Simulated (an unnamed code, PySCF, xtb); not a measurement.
Gas-phase reaction 2 R1 → P1, each structure at its B3LYP-D3(BJ)/def2-SVP stationary point, reached from a drawn start (curvature not checked).
R1, AlCl3 (SMILES [Cl][Al]([Cl])[Cl]) (charge 0, multiplicity 1):
```json
[
 {"atom": "Al", "x (Å)": "-0.0001", "y (Å)": "0.0000", "z (Å)": "0.0000"},
 {"atom": "Cl", "x (Å)": "2.0845", "y (Å)": "0.0000", "z (Å)": "0.0000"},
 {"atom": "Cl", "x (Å)": "-1.0423", "y (Å)": "1.8054", "z (Å)": "0.0000"},
 {"atom": "Cl", "x (Å)": "-1.0423", "y (Å)": "-1.8054", "z (Å)": "0.0000"}
]
```
P1: Al2Cl6 (SMILES [Cl][Al-]1([Cl])[Cl+][Al-]([Cl])([Cl])[Cl+]1), charge 0, multiplicity 1.

```csv
level,reaction energy (kcal/mol),"minus MP2/CBS(cc-pV(T+d)Z, cc-pV(Q+d)Z) + ΔCCSD(T)/cc-pV(T+d)Z"
GFN1-xTB,-36.87,-5.37
GFN2-xTB,-28.15,3.35
HF/cc-pV(D+d)Z,-17.97,13.53
HF/cc-pV(T+d)Z,-19.81,11.69
HF/cc-pV(Q+d)Z,-19.88,11.62
SVWN5/def2-TZVPP,-37.40,-5.89
PBE/def2-TZVPP,-27.26,4.25
PBE-D3(BJ)/def2-TZVPP,-31.75,-0.25
PBE-D4/def2-TZVPP,-32.04,-0.54
BLYP/def2-TZVPP,-19.29,12.21
BLYP-D3(BJ)/def2-TZVPP,-29.66,1.84
BLYP-D4/def2-TZVPP,-28.83,2.67
r2SCAN/def2-TZVPP,-30.97,0.53
r2SCAN-D3(BJ)/def2-TZVPP,-32.54,-1.04
r2SCAN-D4/def2-TZVPP,-32.30,-0.80
B3LYP/def2-TZVPP,-22.35,9.15
B3LYP-D3(BJ)/def2-TZVPP,-31.06,0.44
B3LYP-D4/def2-TZVPP,-30.10,1.40
PBE0/def2-TZVPP,-28.74,2.76
PBE0-D3(BJ)/def2-TZVPP,-33.29,-1.79
PBE0-D4/def2-TZVPP,-33.10,-1.60
M06-2X/def2-TZVPP,-31.79,-0.29
wB97X-V/def2-TZVPP,-31.97,-0.47
wB97M-V/def2-TZVPP,-32.29,-0.79
MP2/cc-pV(D+d)Z,-28.95,2.55
MP2/cc-pV(T+d)Z,-32.43,-0.93
MP2/cc-pV(Q+d)Z,-32.96,-1.45
"MP2/CBS(cc-pV(T+d)Z, cc-pV(Q+d)Z)",-33.28,-1.78
SCS-MP2/cc-pV(D+d)Z,-26.92,4.59
SCS-MP2/cc-pV(T+d)Z,-29.76,1.74
SCS-MP2/cc-pV(Q+d)Z,-30.15,1.35
CCSD/cc-pV(D+d)Z,-26.43,5.07
CCSD/cc-pV(T+d)Z,-28.95,2.55
CCSD(T)/cc-pV(D+d)Z,-27.66,3.85
CCSD(T)/cc-pV(T+d)Z,-30.65,0.85
"MP2/CBS(cc-pV(T+d)Z, cc-pV(Q+d)Z) + ΔCCSD(T)/cc-pV(T+d)Z",-31.50,0.00
```

 The comparison column counts from a level with limits of its own.

P less R. No zero-point or thermal terms.

Frozen-core correlation throughout. CBS(a, b) extrapolates the correlation energy as X⁻³ and adds the Hartree–Fock energy of set b.

Programs: unnamed code (Gaussian orbitals); PySCF for M06-2X and the D3/D4 terms; xtb for the GFN methods. All values are computed, each at the level named.

The unnamed code is a first-principles code.
